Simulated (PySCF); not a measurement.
C2H6MgO, SMILES C[O][Mg][CH3]. Atoms are numbered in the order given.

```xyz
10

Mg     0.0000     0.0000     0.6278
C      0.0000     0.0000     2.7108
H     -0.1387    -1.0150     3.1199
H     -0.8097     0.6276     3.1199
H      0.9483     0.3874     3.1199
O      0.0000     0.0000    -1.1507
C      0.0000     0.0000    -2.5209
H      0.4215     0.9357    -2.9424
H      0.5996    -0.8329    -2.9424
H     -1.0211    -0.1028    -2.9424
```
Charge 0, spin multiplicity 1.

Coordinates come from a PBE0-D3(BJ)/def2-SVP optimisation. Other conformers were not sampled.

These are r2SCAN/def2-TZVP (PySCF) values and carry that method's errors.

ESP charges are fitted to the potential on shells at 1.4 to 2.0 van der Waals radii. Atomic charges (e):

```tsv
atom	Löwdin	ESP fit	meta-Löwdin	IAO
Mg1	0.57	0.93	1.38	1.52
C2	-0.64	-0.96	-0.92	-1.06
H3	0.12	0.18	0.11	0.14
H4	0.12	0.18	0.11	0.14
H5	0.12	0.18	0.11	0.14
O6	-0.16	-0.51	-0.98	-1.04
C7	-0.42	-0.31	-0.09	-0.16
H8	0.09	0.10	0.09	0.11
H9	0.09	0.11	0.09	0.11
H10	0.09	0.10	0.09	0.11
```
